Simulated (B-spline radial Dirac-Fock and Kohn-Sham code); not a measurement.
# Cross section and asymmetry of the 6p3/2 subshell of Fm⁶⁺

System: the Fm⁶⁺ ion, configuration [Rn] 5f8. The computed 6p3/2 threshold is 100.7 eV; without correlation, outer thresholds are uncertain by 1 to 2 eV. With an open shell the threshold is an average over the terms of the final ion.

Model: a relativistic central-field model (Hartree-Slater potential of the initial state, Latter tail, multipole expansion of the photon field, Dirac-Fock thresholds). Program: a radial B-spline solver. Interchannel coupling and autoionising resonances are not included, so magnitudes near threshold are approximate.

**Question.** How do σ and β run from threshold to 400 eV kinetic energy?

**Answer.** The cross section shows no minimum in this range. It is largest at the lowest energy, 0.437 Mb. β ranges from -0.40 (at 83.7 eV) to 0.63.

```
kinetic energy (eV)  σ (Mb)      β
                1.5   0.437   0.63
                2.3   0.428   0.61
                3.7   0.415   0.56
                5.7   0.395   0.50
                9.0   0.364   0.40
               14.0   0.331   0.31
               21.9   0.299   0.18
               34.2   0.246  -0.05
               53.5   0.193  -0.28
               83.7   0.145  -0.40
              130.9   0.103  -0.36
              204.6  0.0709  -0.16
              319.9  0.0483   0.14
```

Run: 6.0 s of CPU time on 1 thread of Neoverse-V2 (shared host), peak memory 0.46 GiB.
